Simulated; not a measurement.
Values are calculated unless marked as measured or tabulated.
Cf V, 94 electrons, occupied as [Xe] 4f14 5d10 5f8 6s1.5 6p6 6f0.5 (fractional occupations, a model configuration). Level of theory: scalar-relativistic Kohn-Sham, LDA (Slater exchange, VWN5 correlation), spin-unpolarised, spherical densities, point nucleus (a radial shooting solver on a logarithmic mesh with Libxc functionals).

Normalised radial functions P(r) = r R(r), r in bohr:

r               5f       6d       6f
0.0009718   0.0000   0.0000   0.0000
0.001571    0.0000   0.0000   0.0000
0.002538    0.0000   0.0002   0.0000
0.004102    0.0000   0.0005   0.0000
0.006576    0.0000   0.0018   0.0000
0.01063     0.0003   0.0060   0.0001
0.01717     0.0014   0.0188   0.0004
0.02776     0.0072   0.0525   0.0019
0.04485     0.0324   0.1190   0.0086
0.07249     0.1188   0.1836   0.0315
0.1171      0.3224   0.1020   0.0854
0.1893      0.5429  -0.1783   0.1427
0.306       0.3371  -0.1796   0.0842
0.4944     -0.4723   0.2991  -0.1320
0.7991     -1.0416   0.2136  -0.2480
1.281      -0.8012  -0.5325  -0.0499
2.07       -0.3034  -0.7738   0.3456
3.346      -0.0472  -0.3332   0.5813
5.407      -0.0018  -0.0367   0.3387
8.738      0.0000  -0.0005   0.0424

5f: eigenvalue -53.321 eV, 1 radial node at r = 0.384 bohr, <r> = 1.07 bohr, 90 % of the charge inside 1.66 bohr. 6d (empty): eigenvalue -37.625 eV, 3 radial nodes at r = 0.142, 0.373, 0.925 bohr, <r> = 2.10 bohr, 90 % of the charge inside 3.05 bohr. 6f: eigenvalue -17.529 eV, 2 radial nodes at r = 0.378, 1.37 bohr, <r> = 3.76 bohr, 90 % of the charge inside 5.45 bohr.

The calculation behind this took 0.29 s (wall time) on one thread of Arm Neoverse N1. The host was shared, so the time is rough.
